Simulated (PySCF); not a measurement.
Match the calculated data to a structure.

All candidates are C2H9ClSSi3.

* Dipole: 1.92 D [CAM-B3LYP/def2-SVPD]
* 13C NMR: chemical shifts (computed TMS as zero) by class: 18.3 (1 C), -7.9 (1 C) ppm [GIAO PBE0/pcSseg-1]
* Polarisability: 134.9 au [CAM-B3LYP/def2-SVPD]
* 1H NMR: chemical shifts (computed TMS as zero) by class: 5.28 (1 H), 5.26 (1 H), 5.19 (1 H), 4.70 (1 H), 3.98 (1 H), 2.14 (1 H), 2.04 (1 H), 0.48 (1 H), 0.46 (1 H) ppm [GIAO PBE0/pcSseg-1]
* NMR, other nuclei: isotropic shieldings of nuclei other than C and H, by class: 358 (1 Si), 377 (1 Si), 385 (1 Si), 673 (1 S), 1063 (1 Cl) ppm [GIAO PBE0/pcSseg-1]
* Rotational structure: rotational constants A, B, C: 2.079, 0.522, 0.448 GHz [GFN2-xTB]

The electronic properties come from PySCF, for the isolated species, density fitting. Levels stand in brackets. Isolated species at its GFN2-xTB geometry (one conformer only). NMR values are class means; diastereotopic atoms form classes of their own.

Question: Which candidate is it?
A. `Cl[SiH2][Si@@H]1C[SiH2]CS1`
B. `CS[Si@@H]1C[SiH2][Si@H]1Cl`
C. `[SiH3][C@@H]1CS[Si@H]1[SiH2]Cl`

Answer: A. It is `Cl[SiH2][Si@@H]1C[SiH2]CS1`. Numbering: `[Cl:1][SiH2:2][Si@@H:3]1[CH2:4][SiH2:5][CH2:6][S:7]1`. Its formula, C2H9ClSSi3, gives 1 degree of unsaturation: 1 ring and 0 π bonds in the structure found. 2 carbons fall into 2 classes; from least to most shielded: ring sp3 carbon bound to sulfur [C6] (18.3 ppm), ring sp3 carbon bound to silicon [C4] (-7.9 ppm). Hydrogen classes from least to most shielded: 1 H on a chlorine-bound silicon, Si2 (5.28 ppm), 1 H on a chlorine-bound silicon, Si2 (5.26 ppm), 1 H on an SiH silicon, Si3 (5.19 ppm), 1 H on an SiH2 silicon, Si5 (4.70 ppm), 1 H on an SiH2 silicon, Si5 (3.98 ppm), 1 H on an sp3 carbon bound to sulfur, C6 (2.14 ppm), 1 H on an sp3 carbon bound to sulfur, C6 (2.04 ppm), 1 H on an sp3 carbon bound to silicon, C4 (0.48 ppm), 1 H on an sp3 carbon bound to silicon, C4 (0.46 ppm). The other shieldings belong to: 358 ppm, SiH silicon [Si3]; 377 ppm, SiH2 silicon [Si5]; 385 ppm, chlorine-bound silicon [Si2]; 673 ppm, sulfur bonded to C and Si [S7]; 1063 ppm, silicon-bound chlorine [Cl1]. The optimised geometry has point group C1 and is an asymmetric top.

The others, at the same levels:
- `[SiH3][C@@H]1CS[Si@H]1[SiH2]Cl` fails: its computed 13C shifts are 34.7 (1 C), 9.3 (1 C) ppm, 1H shifts are 6.08 (1 H), 5.39 (1 H), 5.20 (1 H), 3.95 (3 H), 3.56 (1 H), 3.41 (1 H), 2.24 (1 H) ppm and rotational constant A is 1.336 GHz (against 2.079 GHz).
- `CS[Si@@H]1C[SiH2][Si@H]1Cl` fails: its computed 13C shifts are 14.3 (1 C), -4.5 (1 C) ppm, 1H shifts are 6.14 (1 H), 5.90 (1 H), 4.79 (1 H), 4.77 (1 H), 2.00 (3 H), 0.84 (1 H), 0.64 (1 H) ppm and static isotropic polarisability is 141.6 au (against 134.9 au).

Each candidate is one conformer, not necessarily the lowest. The conformers computed, where there is a choice (atom-mapped SMILES and torsion angles):
- `[SiH3:1][C@@H:2]1[CH2:3][S:4][Si@H:5]1[SiH2:6][Cl:7]`: S4–Si5–Si6–Cl7 -179°
- `[CH3:1][S:2][Si@@H:3]1[CH2:4][SiH2:5][Si@H:6]1[Cl:7]`: C1–S2–Si3–C4 168°

The conformers of `Cl[SiH2][Si@@H]1C[SiH2]CS1` aren't listed.

Wall time of the runs with 16 atoms in the input: PBE0/pcSseg-1 NMR shielding (3 runs), 31 to 65 s each; TDDFT CAM-B3LYP/def2-SVPD (3 runs), 59 s to 1.9 min each. They ran on one thread of Arm Neoverse N1 or Arm Neoverse V2. The times give a sense of scale, and aren't a controlled comparison. The hosts were shared, so the times are rough.
